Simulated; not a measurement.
Frontier orbitals of `[CH3][In-]1([CH3])[Br+][In-]([CH3])([CH3])[Br+]1`.

```xyz
20

C     0.103    0.677   -3.215
In    0.080    1.470   -1.236
C     0.110    3.267   -0.089
Br   -1.944    0.056   -0.059
In   -0.080   -1.473    1.232
C    -0.111   -3.283    0.107
C    -0.103   -0.657    3.202
Br    1.944   -0.073    0.039
H    -0.765    1.027   -3.774
H     0.074   -0.410   -3.149
H     1.012    0.982   -3.735
H     1.023    3.830   -0.289
H     0.077    3.001    0.967
H    -0.754    3.887   -0.332
H    -0.080   -3.029   -0.952
H    -1.023   -3.844    0.315
H     0.754   -3.899    0.355
H    -1.013   -0.952    3.724
H    -0.069    0.429    3.123
H     0.764   -1.004    3.766
```

The species carries charge 0 and has multiplicity 1. Correlated methods include outer-core shells of Br, In, which these sets cover unevenly. Scalar relativity is left out up to krypton. In: def2 effective core potential. The geometry is a stationary point of PBE0-D4/def2-TZVP. Basis def2-TZVPP.

```csv
functional,HOMO (eV),LUMO (eV),gap (eV)
LDA (SPW92),-6.40,-1.43,4.97
PBE,-6.23,-1.14,5.09
revPBE,-6.16,-1.03,5.13
PBE0,-7.37,-0.40,6.97
r2SCANh,-6.91,-0.55,6.36
HSE06 (plane-wave form),-6.98,-0.75,6.23
LC-ωPBE,-9.99,1.47,11.46
ωB97M-V,-9.50,0.86,10.36
HF,-10.01,1.67,11.68
```

Against PBE, PBE0 changes HOMO and LUMO by −1.15 and +0.73 eV, ωB97M-V by −3.28 and +2.00 eV. A gap of 5.09 eV thus becomes 10.37 eV for the same molecule, so an orbital gap means little without its functional. A positive LUMO is unbound and depends on the basis.

LC-ωPBE has ω = 0.4 bohr⁻¹.

Wall-clock times of runs on this molecule (20 atoms): PBE0-D4/def2-TZVPP single point, 12 s; LC-wPBE/def2-TZVPP single point, 13 s; wB97M-V/def2-TZVPP single point, 20 s; B97M-V/def2-TZVPP single point, 32 s; PBE0-D4/def2-TZVP relaxation, 55 s. They ran on one NVIDIA H100 GPU, with 4 threads (processor not recorded). Some GPUs were shared with other jobs. The program was a development build.
